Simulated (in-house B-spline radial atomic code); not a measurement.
# Db2+: [Xe] 4f14 5d10 5f14 6s2 (6p1/2)2 (6p3/2)3 (6d3/2)1 (6d5/2)1 (6f7/2)1 7s1 (an excited or competing configuration)

Level of theory: Dirac-Hartree-Fock, average of the jj configuration, Fermi nucleus of rms radius 5.95995 fm; calculated with an all-electron radial atomic-structure program (B-spline basis).

Z_r = [3n² - l(l+1)]/(2<r>); Z_e = n√(-2ε); the last column is Slater's effective charge. Values are occupation-weighted means over j. An effective charge above Z reflects the relativistic contraction of the inner shells.

| shell | electrons | ε (eV) | <r> (bohr) | Z_r | Z_e | Slater |
| --- | --- | --- | --- | --- | --- | --- |
| 1s | 2 | -162070 | 0.01106 | 135.63 | 109.14 | 104.70 |
| 2s | 2 | -32171 | 0.04546 | 131.99 | 97.25 | 100.85 |
| 2p | 6 | -26113 | 0.04407 | 113.45 | 87.62 | 100.85 |
| 3s | 2 | -8572.5 | 0.1194 | 113.07 | 75.30 | 93.75 |
| 3p | 6 | -6893.2 | 0.1256 | 99.53 | 67.53 | 93.75 |
| 3d | 10 | -5373.2 | 0.1174 | 89.43 | 59.62 | 83.85 |
| 4s | 2 | -2422.2 | 0.2569 | 93.42 | 53.37 | 77.25 |
| 4p | 6 | -1861.1 | 0.2796 | 82.26 | 46.78 | 77.25 |
| 4d | 10 | -1294 | 0.2921 | 71.89 | 39.01 | 65.85 |
| 4f | 14 | -791.68 | 0.2804 | 64.18 | 30.51 | 54.45 |
| 5s | 2 | -620.23 | 0.52 | 72.12 | 33.76 | 47.35 |
| 5p | 6 | -433.39 | 0.5871 | 62.17 | 28.22 | 47.35 |
| 5d | 10 | -234.11 | 0.6792 | 50.80 | 20.74 | 33.85 |
| 6s | 2 | -123.15 | 1.117 | 48.36 | 18.05 | 15.70 |
| 6p | 5 | -75.185 | 1.354 | 39.13 | 14.10 | 15.70 |
| 5f | 14 | -60.449 | 0.8844 | 35.62 | 10.54 | 22.45 |
| 6d | 2 | -29.062 | 2.004 | 25.45 | 8.77 | 5.65 |
| 7s | 1 | -27.458 | 2.678 | 27.44 | 9.94 | 4.50 |
| 6f | 1 | -7.9353 | 5.597 | 8.58 | 4.58 | 4.00 |

The least bound orbital is 6f7/2 at -7.935 eV, and it is also the most diffuse (<r> = 5.597 bohr). The part-filled 6p shell lies below the filled 5f shell in orbital energy.

For the 1s electron the small component carries 17.5 % of the norm, the zero-frequency Breit interaction raises the level by 822.7 eV, self-energy by 616.3 eV, and vacuum polarisation lowers it by 191 eV.

Time and hardware: the run behind this took 2.4 s (wall time) on one thread (processor not recorded).
